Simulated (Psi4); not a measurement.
Here is a job for Psi4.
```
memory 2 GB

molecule mol {
0 1
N     1.825864   -0.519704   -0.254364
Ge    0.104134    0.046531   -0.227674
O     0.021124    1.762389   -0.495186
O    -0.840756   -0.642629   -1.508766
Cl   -0.748543   -0.415024    1.635730
H     1.988141   -1.425681    0.161288
H     2.245888   -0.512244   -1.174080
H     0.531444    2.313868    0.093820
H    -1.596517   -0.129669   -1.790711
}

set {
  basis cc-pv(d+d)z
  reference rks
}

energy('cam-b3lyp')
print_variables()
```

**Question.** What does this run give for the dipole moment, total energy, nuclear repulsion energy, number of basis functions?

**Answer.** 
```json
{
  "dipole_moment": "1.43 D",
  "total_energy": "-2744.8578 Eh",
  "nuclear_repulsion_energy": "522.2129 Eh",
  "number_of_basis_functions": "112"
}
```
